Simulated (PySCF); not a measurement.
C3H9NOSi.
Z-matrix (Å and degrees, PBE0-D3(BJ)/def2-SVP geometry), rows numbered from 1:
```
C 
C   1  1.3334
O   2  1.3473  1  123.40
Si  3  1.6873  2  126.02  1  -167.66
N   4  1.7128  3  116.12  2    79.32
C   5  1.4444  4  125.53  3    71.03
H   1  1.0903  2  119.86  3  -178.74
H   1  1.0921  2  120.95  3     0.73
H   2  1.1011  1  120.80  3   179.02
H   4  1.4836  3  102.70  2  -161.47
H   4  1.4925  3  107.39  2   -39.72
H   5  1.0139  4  118.08  3   -91.21
H   6  1.1031  5  111.55  4   141.16
H   6  1.1055  5  113.53  4   -96.75
H   6  1.1013  5  109.71  4    22.92
```

The closed-shell ground state was solved at several levels (PySCF, density fitting, gas phase, non-relativistic).

| level | basis functions | total energy (Eh) | HOMO (eV) | LUMO (eV) | gap (eV) | dipole (D) |
| --- | --- | --- | --- | --- | --- | --- |
| PBE/pcSseg-2 | 349 | -538.8925 | -5.47 | -0.52 | 4.95 | 2.07 |
| PBE0/pcSseg-1 | 154 | -538.7757 | -6.59 | 0.74 | 7.33 | 2.19 |

Estimate the row for PBE0/def2-SVPD, a basis of 199 functions; the other rows only guide the guess.

Total energy -538.5589 Eh, HOMO -6.66 eV, LUMO 0.40 eV, gap 7.06 eV, dipole 2.01 D.

Over all these levels, which gives the widest orbital gap and which the narrowest?

PBE0/pcSseg-1 (global hybrid, 25 % exact exchange) has the widest, 7.33 eV, and PBE/pcSseg-2 (GGA) the narrowest, 4.95 eV. Functional and basis both differ between the two, so the spread mixes both effects.

How far do the dipole and the HOMO energy spread over the levels?

The dipole runs from 2.01 to 2.19 D (mean 2.09 D) and the HOMO from -6.66 to -5.47 eV.

One conformer stands for the species.

Wall times with 15 atoms in the input: PBE0/pcSseg-1 NMR shielding, 15 s; PBE/pcSseg-2 NMR shielding, 68 s; TDDFT PBE0/def2-SVPD, 90 s. They ran on one thread of Arm Neoverse V2. This isn't a like-for-like benchmark. The hosts were shared with other jobs.
